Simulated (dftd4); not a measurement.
C₃H₇O, charge -1, singlet, geometry from GFN2-xTB.

Here is a job for dftd4.
```
$ dftd4 mol.xyz --func revpbe --charge -1 --json dftd4.json --noedisp --property

# file mol.xyz
11

O     -0.02364204    -0.72791359    -0.02410158
C     -0.11695116     0.72309764     0.02353500
C      1.27997189    -1.17584587    -0.05346219
C     -1.53793975     1.16403974    -0.03994654
H      0.53282928     1.00119920     0.93898760
H      0.44859738     1.10785920    -0.85183032
H      1.26753791    -2.27032695    -0.05197351
H      1.82097837    -0.82845799    -0.95497355
H      1.85749247    -0.82621646     0.82524896
H     -1.97405394     1.11319354     0.99190016
H     -1.51473106     2.25830906    -0.28530416
```

What does this run give for the partial charges in atom order, dispersion energy?


partial charges in atom order: O1 -0.43, C2 -0.10, C3 -0.22, C4 -0.35, H5 0.02, H6 0.03, H7 0.01, H8 0.01, H9 0.01, H10 0.02, H11 0.01
dispersion energy: -16.44 kcal/mol
